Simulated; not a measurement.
## A barrier at the coupled-cluster level

Start structure (C3H9Al, singlet), relaxed at PBE0-D4/def2-TZVP:

```json
{"atom": "Al1", "x (Å)": "-0.0127", "y (Å)": "-0.8578", "z (Å)": "1.5567"}
{"atom": "H2", "x (Å)": "-1.6040", "y (Å)": "-0.8595", "z (Å)": "1.4146"}
{"atom": "H3", "x (Å)": "0.7981", "y (Å)": "-1.9918", "z (Å)": "0.7827"}
{"atom": "H4", "x (Å)": "0.6161", "y (Å)": "-0.1797", "z (Å)": "2.8554"}
{"atom": "C5", "x (Å)": "0.8451", "y (Å)": "1.0175", "z (Å)": "0.2275"}
{"atom": "C6", "x (Å)": "-0.2940", "y (Å)": "0.7458", "z (Å)": "-0.4297"}
{"atom": "C7", "x (Å)": "-0.4188", "y (Å)": "-0.1935", "z (Å)": "-1.5754"}
{"atom": "H8", "x (Å)": "1.7817", "y (Å)": "0.5455", "z (Å)": "-0.0544"}
{"atom": "H9", "x (Å)": "0.8832", "y (Å)": "1.7755", "z (Å)": "1.0001"}
{"atom": "H10", "x (Å)": "-1.1971", "y (Å)": "1.2779", "z (Å)": "-0.1406"}
{"atom": "H11", "x (Å)": "0.5129", "y (Å)": "-0.7254", "z (Å)": "-1.7679"}
{"atom": "H12", "x (Å)": "-1.2123", "y (Å)": "-0.9232", "z (Å)": "-1.3966"}
{"atom": "H13", "x (Å)": "-0.6983", "y (Å)": "0.3685", "z (Å)": "-2.4724"}
```

The step: C₃H₆ (C=CC) + AlH₃ → C₃H₉Al ([CH3][CH2][CH2][AlH2]); bonds formed: Al1–C5, H2–C6; bonds broken: Al1–H2. Basis: def2-TZVPP and def2-QZVPP; cores frozen in the correlated methods. Extrapolation: Hartree–Fock as exp(−7.88 √X), correlation as X^−2.97. Energies below are by CCSD(T) at an estimated basis limit (MP2 extrapolated from triple and quadruple zeta, plus CCSD(T) − MP2 in triple zeta).

**Question.** What are the electronic barrier and the energy of the step, from the start structure to the end structure? (Judge from chemistry; the value comes from the calculation.)

**Answer.** By the calculation: Barrier 52.5 kJ/mol; step energy -69.2 kJ/mol (downhill); reverse barrier, their difference, 121.7 kJ/mol. Barrier and step energy count from the start structure, the reverse barrier from the end structure.

The saddle point: One imaginary mode of 682i cm⁻¹.
```tsv
pair	start (Å)	saddle (Å)	end (Å)
Al1–C5	2.45	2.12	1.96
H2–C6	2.77	1.75	1.10
Al1–H2	1.60	1.66	3.13
```

Zero-point energy (harmonic, PBE0-D4): ZPE is 267.1 kJ/mol at the start and 267.3 kJ/mol at the saddle, so the barrier goes from 52.5 to 52.8 kJ/mol.

T1 diagnostic: at most 0.015.

Labels in which every atom is bracketed show which atoms are joined, not bond orders.

For scale, one of the runs: CCSD(T)/def2-TZVPP, 261 basis functions, launched by `dft run in.yaml --threads 4 --pin off --events-out ev --progress --plain --max-ram 9574MiB`. Hardware: 4 CPU threads of an Arm Neoverse V1, shared host. Wall time 2.1 min; peak host memory 6.1 GiB.
